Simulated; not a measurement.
Program: an electronic-structure code.

The input (input.yaml):

```yaml
crystal:
  periodic: [false, false, false]
  atoms:
    - { symbol: Sn, position_ang: [-0.130158, 0.02753, 0.201018] }
    - { symbol: C, position_ang: [0.016727, 0.019164, 2.330011] }
    - { symbol: H, position_ang: [-0.938963, -0.291134, 2.774461] }
    - { symbol: H, position_ang: [0.808092, -0.68297, 2.626536] }
    - { symbol: H, position_ang: [0.274589, 1.024545, 2.691445] }
    - { symbol: O, position_ang: [1.731765, -0.373911, -0.380638] }
    - { symbol: H, position_ang: [1.814318, -0.415187, -1.340014] }
    - { symbol: C, position_ang: [-0.933787, 1.727472, -0.809791] }
    - { symbol: H, position_ang: [-1.859818, 1.419834, -1.314876] }
    - { symbol: H, position_ang: [-1.152229, 2.533316, -0.095593] }
    - { symbol: H, position_ang: [-0.213293, 2.091185, -1.555412] }
    - { symbol: O, position_ang: [-1.281243, -1.455097, -0.466533] }
    - { symbol: H, position_ang: [-0.9986, -2.315948, -0.138314] }
basis:
  gaussian: { orbitals: def2-SVP }
hamiltonian:
  xc: pbe0
  dispersion: d4
md:
  timestep: 0.25
  n_steps: 25
  ensemble: nvt_nose_hoover
  temperature: 100.0
  initial_velocities: maxwell_boltzmann
  seed: 546844
  masses: [{ species: H, mass: 2.014 }]
  dt: 0.5
```

Command:

```bash
$ dft run input.yaml --threads 2 --pin off --max-ram 3072MiB --backend cpu --events-out ev --progress --plain --runs-dir out
```

Problem. What does the program answer?

Solution. The input was rejected before any iteration.

```
Error: YAML parse error: error: line 30 column 3: unknown field `dt`, expected one of timestep, n_steps, ensemble, temperature, temperature_schedule, friction, pressure, stress_2d, fix_cell, beads, quantum_up_to, nose_hoover, initial_velocities, initial_site_velocities, seed, constraints, density_extrapolation, masses
  --> <input>:30:3
   |
28 |   seed: 546844
29 |   masses: [{ species: H, mass: 2.014 }]
30 |   dt: 0.5
   |   ^ unknown field `dt`, expected one of timestep, n_steps, ensemble, temperature, temperature_schedule, friction, pressure, stress_2d, fix_cell, beads, quantum_up_to, nose_hoover, initial_velocities, initial_site_velocities, seed, constraints, density_extrapolation, masses
```

Timing: the PBE0-D4/def2-SVP dynamics run behind this (13 atoms in its input) lasted 0.05 s of wall time on 2 threads of Intel Xeon at 2.5 GHz (Skylake/Cascade Lake). The host was shared, and the program was a development build.
